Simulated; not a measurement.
```xyz
11

C    -1.256   -0.306    0.504
Si    0.386   -0.498   -0.363
O     1.469   -1.356    0.550
Sb    1.584    1.727   -0.834
H    -1.942    0.276   -0.117
H    -1.716   -1.280    0.693
H    -1.134    0.212    1.457
H     0.152   -1.188   -1.669
H     1.240   -2.258    0.780
H     1.025    2.377    0.646
H     0.191    2.294   -1.649
```

Charge 0, multiplicity 1. Sb: def2 effective core potential.

Question: List the PBE0/def2-TZVPP orbital energies in eV. (Best estimate.)

Answer: the program gave: Occupied: -1803.05, -522.68, -277.84, -156.37, -145.26, -107.92, -107.88, -107.78, -99.95, -99.93, -99.89, -35.50, -35.47, -35.39, -35.36, -35.30, -28.10, -19.74, -16.26, -15.01, -12.75, -11.64, -11.52, -10.37, -10.16, -9.41, -8.54, -8.15, -6.91. Lowest empty: -0.25, 0.00, 0.62, 0.89, 1.17, 2.18, 2.42, 2.76.
